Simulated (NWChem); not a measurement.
```json
[
 {"": "A", "SMILES": "CC(F)(Cl)Cl", "formula": "C2H3Cl2F", "geometry optimised at": "PBE0/def2-SVP"},
 {"": "B", "SMILES": "FC(F)(F)C(F)(F)F", "formula": "C2F6", "geometry optimised at": "PBE0/def2-SVP"},
 {"": "C", "SMILES": "[Si]=S", "formula": "SiS, singlet", "geometry optimised at": "PBE0/def2-SVP"},
 {"": "D", "SMILES": "ClBr", "formula": "BrCl", "geometry optimised at": "PBE0/def2-SVP"}
]
```

Task: Rank by dipole moment, lowest first, as NWChem gives it at PBE/def2-TZVPD. Flexible species stand in one conformer each, which need not be the lowest.

Result: B (0.00 D), D (0.46 D), C (1.56 D), A (1.95 D)
